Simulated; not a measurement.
Isolated molecules relaxed with PBE0-D4/def2-TZVP; ΔE leaves out vibrations. CCSD(T)/CBS adds triple-zeta CCSD(T) − MP2 to the extrapolated MP2 energy (def2 sets, frozen cores). This one scheme is used for every species. DFT in def2-TZVPP. One conformer a species, not always the lowest.

Reaction (substitution at a C–Al bond): `[CH3][AlH][CH3]` + `OC[SiH2]F` → `COC[SiH2]F` + `[CH3][AlH2]`

`[CH3][AlH][CH3]`:

```xyz
10

C    -1.570   -0.677    0.247
Al    0.317   -0.602   -0.254
C     1.350    1.047   -0.070
H    -1.718   -0.337    1.278
H    -2.004   -1.675    0.155
H    -2.159    0.001   -0.382
H     1.044   -1.895   -0.840
H     0.787    1.864    0.388
H     2.252    0.881    0.530
H     1.700    1.392   -1.050
```

`OC[SiH2]F`:

Cartesian coordinates in Å:
```
O 1.603 0.443 -0.518
C 0.193 0.565 -0.654
Si -0.709 -0.347 0.715
F -0.167 -1.861 0.677
H 1.829 -0.491 -0.528
H -0.151 0.230 -1.644
H -0.038 1.633 -0.597
H -2.179 -0.376 0.496
H -0.382 0.203 2.052
```

`COC[SiH2]F`:

```xyz
12

C     1.402    1.108   -0.021
O     0.016    1.263   -0.169
C    -0.616    0.113   -0.695
Si   -1.011   -1.210    0.585
F    -2.132   -0.653    1.584
H     1.658    0.287    0.661
H     1.886    0.917   -0.990
H     1.789    2.040    0.392
H    -0.030   -0.320   -1.523
H    -1.564    0.445   -1.133
H     0.164   -1.583    1.411
H    -1.563   -2.407   -0.100
```

`[CH3][AlH2]`:

```xyz
7

C    -0.497   -0.715    0.208
Al    0.603    0.838   -0.218
H    -1.013   -0.614    1.166
H    -1.274   -0.835   -0.557
H     0.078   -1.645    0.219
H     0.221    2.279    0.336
H     1.882    0.692   -1.152
```

```json
{"level": "PBE-D4", "ΔE (kJ/mol)": "87.7"}
{"level": "SCS-MP2/def2-TZVPP", "ΔE (kJ/mol)": "84.9"}
{"level": "MP2/CBS(def2)", "ΔE (kJ/mol)": "96.0"}
{"level": "CCSD/CBS(def2)", "ΔE (kJ/mol)": "89.7"}
```

Problem. What does CCSD(T)/CBS give? (An estimate is asked.)

Solution. The calculation gave: +90.1 kJ/mol. The listed levels differ from it by -2.4, -5.2, 5.9, -0.4 kJ/mol.

Largest T1 diagnostic among the species: 0.011.

In def2-TZVPP, CCSD(T) changes the Hartree–Fock value by +11.3 kJ/mol (the triples alone add +0.4 kJ/mol) and MP2 changes it by +17.1 kJ/mol.

CCSD(T)/CBS has its own doubt, a few kJ/mol and more with outer-core shells, so smaller differences from it don't rank the levels.

Wall times of runs on species here (7 to 12 atoms): PBE-D4/def2-TZVPP single point (4 runs), 1.3 to 2.9 s each on 2 to 4 threads; PBE0-D4/def2-TZVPP single point (4 runs), 1.2 to 3.2 s each on 2 to 4 threads; PBE0-D4/def2-TZVP relaxation (4 runs), 4.3 to 35 s each on 2 to 4 threads; CCSD(T)/def2-TZVPP single point (4 runs), 6 to 96 s each on 2 to 4 threads; PBE0-D4/def2-TZVP vibrational analysis (3 runs), 36 s to 2.2 min each on 2 threads. They ran on Arm Neoverse V1 or Intel Xeon Platinum 8559C (where recorded). Some hosts were shared with other jobs. The program was a development build.
